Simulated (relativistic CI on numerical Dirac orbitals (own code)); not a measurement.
# What each ingredient does to the levels of Lr LXIII

Base calculation: Dirac-Coulomb-Breit CI, orbitals from a KLI potential per configuration, QED by a radiative potential, unscaled Slater integrals.

Configuration list (outside the closed core [Ar] 3d10): 4s2 4p6 4d5, 4s2 4p6 4d4 4f, 4s2 4p5 4d6, 4s 4p6 4d5 4f, 4p6 4d7, 4p5 4d8, 4s2 4p6 4d3 5s2, 4s2 4p6 4d2 4f 5s2, 4s 4p6 4d3 4f 5s2. Double excitations out of closed p, d and f shells are left out; levels of such configurations are missing from the list, as are those of other unlisted configurations, and high levels can miss mixing partners.

Variants: (1) configuration mixing switched off; (2) one mean potential for all configurations. Shifts of the energy above 4s2 4p6 4d5 2D_5/2, in cm⁻¹, for the lowest level and the first level of each name with at least 55 % of one term (blank where a level changes its place among those of its configuration and J or its character, or is not in the variant):

```csv
Level,Base,Δ(1),Δ(2)
4s2 4p6 4d5 2D_5/2,0,0,0
4s2 4p6 4d5 2D_3/2,997683,+510,+1
4s2 4p6 4d5 4G_9/2,1624030,-568,+78
4s2 4p6 4d5 2I_13/2,1644832,-572,+77
4s2 4p6 4d5 4D_1/2,1648697,-564,+70
4s2 4p6 4d5 2G_7/2,1705846,-571,+61
4s2 4p6 4d5 4F_5/2,1713200,+54,+57
4s2 4p6 4d5 2P_3/2,1873987,+122,+24
```

At this charge energies of transitions that change n are usually good to better than 1 %, and those within a shell (Δn = 0) to a few per cent.

Ionisation energy from the two ground configurations alone: base 4165.24 eV. The NIST ASD value (theoretical) is 4165 eV.

LS names give the leading component of a level, which can be under half, so a name can repeat, a term be missing and a line seem to break the LS rules.

Run times: 3 timed runs behind this took 1 to 1.4 s of wall time each, on one thread of AMD EPYC 7R43 (Zen 3). The hosts were shared with other jobs.
